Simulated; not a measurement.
mer-MoBr3(py)3 (C15H15Br3MoN3). Charge 0, multiplicity 4. Geometry r2SCAN-D4/def2-SVP; atoms count from 1.

```xyz
37

Mo    0.761   -0.771   -0.228
Br    1.176   -0.918    2.315
Br    0.155   -0.429   -2.714
Br    2.504   -2.536   -0.753
N    -0.764    0.774    0.232
C    -0.836    1.914   -0.490
C    -1.772    2.909   -0.224
C    -2.688    2.722    0.814
C    -2.621    1.539    1.554
C    -1.645    0.598    1.242
H    -0.126    1.999   -1.317
H    -1.780    3.815   -0.836
H    -3.439    3.483    1.041
H    -3.312    1.342    2.378
H    -1.530   -0.323    1.819
N     2.265    0.821   -0.395
C     2.362    1.799    0.531
C     3.299    2.824    0.438
C     4.180    2.839   -0.645
C     4.087    1.822   -1.597
C     3.119    0.833   -1.442
H     1.673    1.724    1.377
H     3.336    3.590    1.216
H     4.932    3.628   -0.743
H     4.756    1.783   -2.459
H     3.004    0.016   -2.158
N    -0.797   -2.307   -0.047
C    -2.001   -2.163   -0.641
C    -3.006   -3.119   -0.531
C    -2.761   -4.276    0.211
C    -1.513   -4.429    0.818
C    -0.558   -3.427    0.670
H    -2.132   -1.256   -1.239
H    -3.962   -2.954   -1.034
H    -3.529   -5.049    0.311
H    -1.268   -5.318    1.404
H     0.433   -3.498    1.124
```

In the def2 sets Mo takes a core potential; there is no spin–orbit coupling. Single mean-field runs in def2-TZVP are fitted with def2-universal-jkfit.

Question: Estimate the Mulliken populations of the heavy atoms from the PBE0/def2-TZVP orbitals of the program.

Answer: 
```csv
atom,charge (e),spin (α − β),d electrons
Mo1,0.32,2.95,4.36
Br2,-0.44,0.02,–
Br3,-0.44,0.02,–
Br4,-0.43,0.04,–
N5,-0.19,-0.07,–
C6,0.00,0.04,–
C7,-0.09,-0.03,–
C8,-0.12,0.05,–
C9,-0.09,-0.03,–
C10,0.00,0.04,–
N16,-0.15,-0.09,–
C17,0.00,0.04,–
C18,-0.10,-0.03,–
C19,-0.11,0.04,–
C20,-0.10,-0.03,–
C21,0.02,0.04,–
N27,-0.15,-0.09,–
C28,0.00,0.04,–
C29,-0.10,-0.03,–
C30,-0.11,0.04,–
C31,-0.10,-0.03,–
C32,0.02,0.04,–
```
Mulliken values depend strongly on the basis.

Question: Where does the spin sit?

Answer: Summed by element: Mo 2.95, Br 0.08, N -0.24, C 0.22, H -0.01, of 3 unpaired in all. Largest on single atoms: Mo1 2.95, N16 -0.09, N27 -0.09.

Question: And the Mayer bond orders between heavy atoms (over 0.3)?

Answer: Mo1–Br2 0.99 (2.58 Å); Mo1–Br3 0.99 (2.58 Å); Mo1–Br4 0.98 (2.54 Å); Mo1–N5 0.40 (2.22 Å); Mo1–N16 0.45 (2.20 Å); Mo1–N27 0.45 (2.20 Å); N5–C6 1.33 (1.35 Å); N5–C10 1.33 (1.35 Å); C6–C7 1.44 (1.39 Å); C7–C8 1.43 (1.40 Å); C8–C9 1.43 (1.40 Å); C9–C10 1.44 (1.39 Å); N16–C17 1.33 (1.35 Å); N16–C21 1.33 (1.35 Å); C17–C18 1.45 (1.39 Å); C18–C19 1.43 (1.40 Å); C19–C20 1.44 (1.40 Å); C20–C21 1.45 (1.39 Å); N27–C28 1.33 (1.35 Å); N27–C32 1.33 (1.35 Å); C28–C29 1.45 (1.39 Å); C29–C30 1.43 (1.40 Å); C30–C31 1.44 (1.40 Å); C31–C32 1.45 (1.39 Å).
